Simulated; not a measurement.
Consider the ligand exchange at the Si–S bond: `CO[SiH2]S[SiH3]` + CH₃OH → `CO[SiH2]OC` + `[SiH3]S`.

Gas-phase electronic energies from the program, PBE0-D4/def2-TZVP geometries. CCSD(T)/CBS is the MP2 limit (def2-TZVPP, def2-QZVPP) plus CCSD(T) − MP2 in def2-TZVPP, frozen cores. This one scheme is used for every species. Functionals use def2-TZVPP. Each species was taken in one conformer, which may not be the lowest.

```json
{"species": "`CO[SiH2]S[SiH3]`", "BLYP energy (Eh)": "-1095.42089"}
{"species": "CH₃OH", "BLYP energy (Eh)": "-115.73478"}
{"species": "`CO[SiH2]OC`", "BLYP energy (Eh)": "-521.05957"}
{"species": "`[SiH3]S`", "BLYP energy (Eh)": "-690.11406"}
```

Q: Work out ΔE.

A: ΔE = (-521.05957) + (-690.11406) − (-1095.42089) − (-115.73478) = -0.01796 Eh = -47.2 kJ/mol. CCSD(T)/CBS gives -35.5 kJ/mol.

Largest T1 diagnostic among the species: 0.012.

From BLYP to BHLYP (50 % exact exchange), in def2-TZVPP and without D4, ΔE moves by −3.6 kJ/mol. At CCSD(T), def2-SVP lies −5.6 kJ/mol from the extrapolated value and def2-TZVPP −4.6 kJ/mol.

Wall times of runs on species here (6 to 13 atoms): PBE0-D4/def2-TZVPP single point (4 runs), 1.2 to 4.9 s each; PBE0-D4/def2-TZVP vibrational analysis (4 runs), 28 s to 3.7 min each. They ran on 2 to 4 threads of Intel Xeon Platinum 8259CL (where recorded). Some hosts were shared with other jobs. The program was a development build.
